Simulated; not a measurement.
Consider the formal exchange of groups at the Si–Si bond: `B[SiH](S)[SiH2]C` + CH₄ → `B[SiH](C)S` + `C[SiH3]`.

Gas-phase electronic energies from the program, PBE0-D4/def2-TZVP geometries. CCSD(T)/CBS adds triple-zeta CCSD(T) − MP2 to the extrapolated MP2 energy (def2 sets, frozen cores). This one scheme is used for every species. DFT in def2-TZVPP. One conformer a species, not always the lowest.

(1) Is it downhill or uphill in electronic energy at CCSD(T)/CBS, and by how much? (An estimate is asked.)

(2) What do these levels give: ωB97M-V, B2PLYP, PBE, SCS-MP2/def2-TZVPP, HF/def2-QZVPP, MP2/CBS(def2)? (Estimate.)

Largest T1 diagnostic among the species: 0.013.

Answers

(1) The calculation gave: Uphill: ΔE = +12.2 kJ/mol.

(2) Computed: ωB97M-V 7.5, B2PLYP 9.0, PBE 25.0, SCS-MP2/def2-TZVPP 4.5, HF/def2-QZVPP -7.7, MP2/CBS(def2) 9.0 kJ/mol.

In def2-TZVPP, CCSD(T) changes the Hartree–Fock value by +18.2 kJ/mol (the triples alone add +3.7 kJ/mol) and MP2 changes it by +15.0 kJ/mol. The D4 term adds +7.8 kJ/mol with B3LYP and +4.9 kJ/mol with PBE0; it sums over pairs of atoms, weighted by their polarisabilities, and B3LYP, whose exchange is more repulsive, gets the larger term. From PBE to PBE0 (25 % exact exchange), in def2-TZVPP and without D4, ΔE moves by −6.3 kJ/mol.

B3LYP here is the variant with VWN-RPA as its local correlation; programs differ in this.

Wall times of runs on species here (5 to 14 atoms): B97M-V/def2-TZVPP single point (3 runs), 1 to 23 s each; CCSD(T)/def2-TZVPP single point (4 runs), 0.55 s to 19 min each. They ran on 2 to 4 threads of various Arm Neoverse processors (where recorded). Some hosts were shared, so the times are rough. The program was a development build.
